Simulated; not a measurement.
Results of a calculation; reference values are marked as such.
All-electron atom: O2+ in [He] 2s2 2p1 3p1 (not the ground configuration).

Level of theory: non-relativistic Kohn-Sham, BP86, spin-unpolarised, spherical densities, point nucleus (a radial shooting solver on a logarithmic mesh with Libxc functionals).

Energy parts (hartree):
| part | energy |
|---|---|
| total | -71.86609 |
| kinetic | 71.73746 |
| electron-nucleus | -160.44896 |
| Hartree | 23.75164 |
| exchange-correlation | -6.90623 |

Orbitals (lengths in bohr, moments of r in powers of bohr; r(90%) holds 90 % of the orbital's charge):
orbital  occ.  eigenvalue (hartree)  r(90%)    <r^2>     <r>     <r^4>
1s          2             -21.16472   0.357  0.05355  0.1992  0.007486
2s          2              -2.55579    1.53    1.147  0.9849     2.330
2p          1              -2.02023    1.53    1.070  0.9310     2.366
3p          1              -0.55993    4.57    10.94   3.091     183.4

The highest occupied level is 3p at -15.236 eV. Virial ratio -V/T = 2.00179. The electron density at the nucleus is 319.7 e/bohr^3.

The run behind this took 0.05 s (wall time) on one thread (processor not recorded).
